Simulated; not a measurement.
**Energy profile**

The step: CH₅BO ([BH2][O][CH3]) + H₂O → BH₃O ([BH2][OH]) + CH₄O ([CH3][OH]) (still joined by a long B–O bond); bonds formed: B1–O7, O2–H6; bonds broken: H6–O7; bonds weakened to dative contacts: B1–O2 (atoms numbered as in the saddle structure below).

B1  (0.101, 1.040, 0.332)
O2  (0.225, -0.498, 0.412)
C3  (-0.852, -1.298, -0.037)
H4  (-0.932, 1.380, -0.180)
H5  (0.430, 1.571, 1.360)
H6  (1.070, -0.097, -0.399)
O7  (1.272, 1.045, -0.715)
H8  (-1.231, -0.950, -1.003)
H9  (-0.506, -2.329, -0.126)
H10  (-1.662, -1.257, 0.693)
H11  (2.084, 1.394, -0.338)
(Å)

Electronic energies by CCSD(T) at an estimated basis limit (MP2 extrapolated from triple and quadruple zeta, plus CCSD(T) − MP2 in triple zeta), on PBE0-D4/def2-TZVP structures; CH$_{7}$BO$_{2}$, singlet; no counterpoise correction. Computed with an electronic-structure code (basis: def2-TZVPP and def2-QZVPP); correlated methods freeze the cores. Extrapolation: Hartree–Fock as exp(−7.88 √X), correlation as X^−2.97.

Give the profile in kcal/mol, counted from the separated reactants. (Judge from chemistry; the value comes from the calculation.)

The calculation gives:
| point | kcal/mol |
| --- | --- |
| separated: CH$_{5}$BO (linked as [BH2][O][CH3]; B1, O2, C3, H4, H5, H8, H9, H10; singlet) + H$_{2}$O (H6, O7, H11; singlet) | 0.00 |
| start structure | -2.51 |
| saddle | 12.50 |
| end structure | -2.97 |
| separated: BH$_{3}$O (linked as [BH2][OH]; B1, H4, H5, O7, H11; singlet) + CH$_{4}$O (linked as [CH3][OH]; O2, C3, H6, H8, H9, H10; singlet) | 2.59 |

The T1 diagnostic stays at or below 0.014.

For scale, one of the runs: CCSD(T)/def2-TZVPP, 222 basis functions, launched by `dft run in.yaml --threads 4 --pin off --events-out ev --progress --plain --max-ram 9574MiB`. The run took 70 s on 4 CPU threads of an Arm Neoverse V1 (shared host), with 3.7 GiB of host memory at its peak.
